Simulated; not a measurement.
Lr27+, configuration [Xe] 4f14 5d8 (the NIST ground configuration).

All-electron calculation, Dirac Kohn-Sham, PBE, spin-unpolarised, spherical densities, point nucleus; open shells are shared between the two j in proportion to 2j + 1. Program: a radial shooting solver on a logarithmic mesh with Libxc functionals.

Energy parts (eV):
part                       energy
total                 -1020506.64
kinetic                1359695.23
electron-nucleus      -2680221.84
Hartree                 315390.04
exchange-correlation    -15370.07

Orbitals (lengths in bohr, moments of r in powers of bohr; <r^-3> diverges for s and p1/2; r(max) is where P^2 peaks):
orbital  occ.  eigenvalue (eV)  <r^-3>    r(max)      <r>       <r^4>
1s1/2       2        -154582.0       -  0.006450  0.01138   1.034e-07
2s1/2       2        -30787.38       -   0.04032  0.04689  0.00001317
2p1/2       2        -29787.64       -   0.02769  0.03730   7.258e-06
2p3/2       4        -22941.66   53690   0.03820  0.04918  0.00001721
3s1/2       2        -8578.818       -    0.1148   0.1230   0.0004686
3p1/2       2        -8130.560       -    0.1056   0.1148   0.0003895
3p3/2       4        -6504.871   14030    0.1261   0.1360   0.0007264
3d3/2       4        -5840.034    2525   0.09606   0.1165   0.0004458
3d5/2       6        -5536.257    1802    0.1013   0.1224   0.0005271
4s1/2       2        -2840.447       -    0.2540   0.2642    0.008913
4p1/2       2        -2633.225       -    0.2492   0.2609    0.008820
4p3/2       4        -2181.750    3985    0.2874   0.3002     0.01513
4d3/2       4        -1867.095   692.0    0.2735   0.2926     0.01474
4d5/2       6        -1788.194   478.8    0.2837   0.3034     0.01690
4f5/2       6        -1375.487   127.0    0.2346   0.2834     0.01460
4f7/2       8        -1352.900   117.0    0.2389   0.2885     0.01555
5s1/2       2        -1176.858       -    0.5071   0.5185      0.1232
5p1/2       2        -1087.603       -    0.5147   0.5288      0.1357
5p3/2       4        -953.9410    1208    0.5821   0.5945      0.2140
5d3/2     3.2        -821.3102   197.5    0.6011   0.6201      0.2620
5d5/2     4.8        -798.9778   137.3    0.6193   0.6376      0.2915

The highest occupied level is 5d5/2 at -798.98 eV. For comparison, the ionisation energy in NIST's Atomic Spectra Database is 814 eV (theoretical). In exact Kohn-Sham theory the highest level is minus the ionisation energy, but local and semilocal functionals leave it too shallow, through self-interaction and a potential that decays too fast; potentials with the right tail come closer. The density falls to 0.001 e/bohr^3 at r = 1.51 bohr.

Beside tabulated values, note that spin-unpolarised runs miss the spin-polarisation part of the exchange energy of open shells.

The calculation behind this took 0.16 s on one thread (processor not recorded).
